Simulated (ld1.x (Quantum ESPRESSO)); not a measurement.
## Logarithmic derivatives: cadmium, PAW

```
Element                 : cadmium (Cd)
Generator               : ld1.x (Quantum ESPRESSO) 7.5
Type                    : PAW
Functional              : revPBE
Relativity              : scalar-relativistic
Frozen core             : [Kr]
Valence charge          : 12
Reference configuration : 4d10 5s2 5p0
Partial waves           : 5s (bound): rcut 1.85, rcutus 2.55 bohr; 5s channel at 0.15 Ry: rcut 1.85, rcutus 2.55 bohr; 5p (bound, empty): rcut 2.40, rcutus 2.90 bohr; 5p channel at 4.65 Ry: rcut 2.40, rcutus 2.90 bohr; 4d (bound): rcut 1.45, rcutus 1.90 bohr; 4d channel at 1.1 Ry: rcut 1.45, rcutus 1.90 bohr
Local potential         : all-electron potential smoothed inside 1.85 bohr (lloc = -1)
Core correction         : Bessel-smoothed model core inside 1.50 bohr
Augmentation charge     : PSQ, inside the norm-conserving radii
```

The phase is arctan(r·u′/u) with u = r·R(r), unwrapped; energies in Ry, scanned from -3 to 5 Ry. A pole is an energy at which the radial function vanishes at the test radius. The pseudo phase is shifted by a multiple of π to meet the all-electron one at the reference energy, and phase errors are pseudo minus all-electron; the curves can meet again beyond the range given. Levels narrower than the energy grid can be missing from the lists of poles.

| channel | radius (bohr) | reference energy (Ry) | poles, all-electron | poles, pseudo | unbroken range about the reference energy with phases within 0.05 rad | phase error 1 Ry above the reference energy (rad) |
| --- | --- | --- | --- | --- | --- | --- |
| s | 3.15 | -0.41 | 0.43 | 0.43 | the whole range | +0.000 |
| p | 3.15 | -0.08 | 1.35 | 1.34 | the whole range | -0.002 |
| d | 3.15 | -0.86 | -0.81, 3.07 | -0.81, 3.06 | below 4.9 | -0.000 |

Phases in the s channel:

```
E (Ry)  all-electron  pseudo
 -3.00         1.363   1.363
 -2.76         1.351   1.351
 -2.52         1.337   1.337
 -2.28         1.319   1.319
 -2.04         1.296   1.296
 -1.80         1.265   1.265
 -1.56         1.222   1.222
 -1.32         1.156   1.156
 -1.08         1.038   1.038
 -0.84         0.778   0.777
 -0.60         0.041   0.041
 -0.36        -0.929  -0.929
 -0.12        -1.307  -1.307
  0.12        -1.464  -1.464
  0.36        -1.552  -1.552
  0.60        -1.611  -1.611
  0.84        -1.659  -1.659
  1.08        -1.702  -1.702
  1.32        -1.746  -1.746
  1.56        -1.797  -1.797
  1.80        -1.862  -1.861
  2.04        -1.955  -1.953
  2.28        -2.106  -2.103
  2.52        -2.398  -2.392
  2.76        -2.998  -2.984
  3.00        -3.729  -3.718
  3.24        -4.135  -4.131
  3.48        -4.332  -4.330
  3.72        -4.441  -4.441
  3.96        -4.511  -4.511
  4.20        -4.559  -4.559
  4.44        -4.594  -4.596
  4.68        -4.622  -4.624
  4.92        -4.645  -4.647
```

The calculation behind this needed 3.3 s of wall time on one thread (processor not recorded).
